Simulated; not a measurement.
P I, configuration [Ne] 3s2 3p3 (the NIST ground configuration).

All-electron calculation, Dirac Kohn-Sham, BLYP, spin-unpolarised, spherical densities, point nucleus; open shells are shared between the two j in proportion to 2j + 1. Program: a radial shooting solver on a logarithmic mesh with Libxc functionals.

Energy parts (eV):
part                      energy
total                  -9308.387
kinetic                 9343.201
electron-nucleus      -22201.111
Hartree                 4180.101
exchange-correlation    -630.577

Orbitals (lengths in bohr, moments of r in powers of bohr; <r^-3> diverges for s and p1/2; r(90%) holds 90 % of the orbital's charge):
orbital  occ.  eigenvalue (eV)   <1/r>  <r^-3>    <r^2>  r(90%)  small-component weight
1s1/2       2        -2085.357   14.65       -  0.01445   0.185                2.83e-03
2s1/2       2        -173.7987   2.823       -   0.3229   0.818                4.17e-04
2p1/2       2        -125.1209   2.722       -   0.2944   0.810                3.96e-04
2p3/2       4        -124.2013   2.706   63.01   0.2970   0.814                3.93e-04
3s1/2       2         -13.8319  0.7278       -    4.168    2.89                5.78e-05
3p1/2       1          -5.3929  0.5763       -    6.842    3.80                3.87e-05
3p3/2       2          -5.3383  0.5736   3.782    6.903    3.82                3.84e-05

The highest occupied level is 3p3/2 at -5.338 eV. The density falls to 0.001 e/bohr^3 at r = 4.29 bohr. Summed over all electrons, <r^2> = 31.43 bohr^2, which gives a Langevin (diamagnetic) susceptibility term of -24.9 x 10^-6 cm^3/mol.

The run behind this took 0.12 s on one thread (processor not recorded).
